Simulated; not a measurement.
Exchange energies: the exact (Fock) value of the Kohn-Sham orbitals and density-functional approximations, as 100 (|E| - |E exact|)/|E exact|, negative where the magnitude is too small. Species: Tl2+ [Xe] 4f14 5d10 6s1; Mc [Rn] 5f14 6d10 7s2 7p3. All-electron calculation, non-relativistic Kohn-Sham, PBE, spin-polarised, spherical densities, point nucleus. Program: a radial shooting solver on a logarithmic mesh with Libxc functionals. Every spin shell is full or empty, so the densities are truly spherical. Functionals are evaluated on that one density, not self-consistently.

| functional | Tl2+ | Mc |
|---|---|---|
| exact (hartree) | -351.707 | -620.459 |
| LDA | -3.78 | -3.26 |
| B88 | +0.06 | +0.01 |
| revPBE | -0.26 | -0.30 |
| PW86 | -0.40 | -0.54 |
| OPTX | +1.91 | +2.26 |
| WC | -0.62 | -0.57 |
| SOGGA | -1.80 | -1.59 |
| B86b | 0.00 | -0.07 |
| G96 | +0.46 | +0.44 |
| EV93 | -0.51 | -0.63 |
| APBE | +0.24 | +0.14 |
| revTPSS | -0.90 | -0.90 |
| MS2 | -0.67 | -0.72 |
| Tao-Mo | -0.83 | -0.85 |
| MVS | +0.08 | -0.01 |

Timing: of two timed runs behind this, the shorter needed 0.32 s of wall time and the longer 0.41 s, on one thread (processor not recorded).
